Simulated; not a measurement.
Saddle point of C2H5AlF2, closed shell (C₂H₅AlF₂ ([CH3][CH2][Al]([F])[F]) → AlHF₂ ([F][AlH][F]) + C₂H₄ (C=C); bonds formed: Al1–H4; bonds broken: Al1–C2, C3–H4), PBE0-D4/def2-TZVP structure:

| atom | x (Å) | y (Å) | z (Å) |
| --- | --- | --- | --- |
| Al1 | -0.6978 | 0.8887 | 0.4501 |
| C2 | 1.0786 | -0.1096 | 0.0030 |
| C3 | 0.0948 | -0.9540 | -0.5223 |
| H4 | -1.5085 | -0.3601 | -0.2932 |
| F5 | -0.8231 | 2.2829 | -0.4248 |
| F6 | -0.9737 | 0.8894 | 2.0777 |
| H7 | 1.6303 | 0.5364 | -0.6703 |
| H8 | 1.5324 | -0.3606 | 0.9548 |
| H9 | -0.1181 | -0.9670 | -1.5853 |
| H10 | -0.2149 | -1.8462 | 0.0103 |

Energies are electronic, without zero-point energy. Barriers and step energies count from the start structure reached by relaxing down the imaginary mode; all methods use the PBE0-D4 structures, on which another method's saddle can fall below an end. Program: an electronic-structure code. Basis: def2-TZVPP, with def2-QZVPP for the basis limit. Cores are frozen in the correlated methods. B3LYP uses VWN-RPA correlation. Extrapolation: Hartree–Fock as exp(−7.88 √X), correlation as X^−2.97.

```json
{"method": "SPW92", "barrier (kJ/mol)": "156.0", "step energy (kJ/mol)": "108.8"}
{"method": "PBE-D4", "barrier (kJ/mol)": "161.2", "step energy (kJ/mol)": "96.1"}
{"method": "BLYP-D4", "barrier (kJ/mol)": "164.7", "step energy (kJ/mol)": "81.1"}
{"method": "r2SCAN-D4", "barrier (kJ/mol)": "159.4", "step energy (kJ/mol)": "92.1"}
{"method": "B97M-V", "barrier (kJ/mol)": "161.1", "step energy (kJ/mol)": "85.5"}
{"method": "PBE0-D4", "barrier (kJ/mol)": "172.9", "step energy (kJ/mol)": "101.0"}
{"method": "B3LYP-D4", "barrier (kJ/mol)": "173.6", "step energy (kJ/mol)": "86.7"}
{"method": "r2SCAN0-D4", "barrier (kJ/mol)": "170.7", "step energy (kJ/mol)": "97.1"}
{"method": "BHLYP-D4", "barrier (kJ/mol)": "?", "step energy (kJ/mol)": "89.1"}
{"method": "CAM-B3LYP-D4", "barrier (kJ/mol)": "?", "step energy (kJ/mol)": "91.9"}
{"method": "wB97X-V", "barrier (kJ/mol)": "181.9", "step energy (kJ/mol)": "94.8"}
{"method": "wB97M-V", "barrier (kJ/mol)": "178.7", "step energy (kJ/mol)": "89.7"}
{"method": "B2PLYP", "barrier (kJ/mol)": "180.5", "step energy (kJ/mol)": "91.0"}
{"method": "PBE-QIDH", "barrier (kJ/mol)": "?", "step energy (kJ/mol)": "103.7"}
{"method": "RPA on PBE", "barrier (kJ/mol)": "173.9", "step energy (kJ/mol)": "83.8"}
{"method": "HF", "barrier (kJ/mol)": "196.9", "step energy (kJ/mol)": "76.1"}
{"method": "MP2", "barrier (kJ/mol)": "191.9", "step energy (kJ/mol)": "98.2"}
{"method": "CCSD", "barrier (kJ/mol)": "188.7", "step energy (kJ/mol)": "89.9"}
{"method": "CCSD(T)", "barrier (kJ/mol)": "182.5", "step energy (kJ/mol)": "88.1"}
```

Problem. Fill in the withheld barriers. (An estimate is asked for; the value comes from the calculation.)

Solution. By the calculation: PBE-QIDH 184.5; CAM-B3LYP-D4 181.8; BHLYP-D4 184.9 kJ/mol. Each is the energy of the saddle less that of the start structure, by the same method.

For comparison, the barrier by CCSD(T) at an estimated basis limit (MP2 extrapolated from triple and quadruple zeta, plus CCSD(T) − MP2 in triple zeta) is 181.8 kJ/mol.

No T1 diagnostic of these runs exceeds 0.015. The end structure is not quite a true minimum (one mode of 32i cm⁻¹).

Such eliminations are a main way in which metal alkyl precursors decompose in metal-organic vapour deposition.

Labels in which every atom is bracketed show which atoms are joined, not bond orders.

For scale, one of the runs: CCSD(T)/def2-TZVPP, 236 basis functions, launched by `dft run in.yaml --threads 4 --pin off --events-out ev --progress --plain --max-ram 9574MiB`. The run took 2.1 min on 4 CPU threads of an Arm Neoverse V1 (shared host), with 4.5 GiB of host memory at its peak.
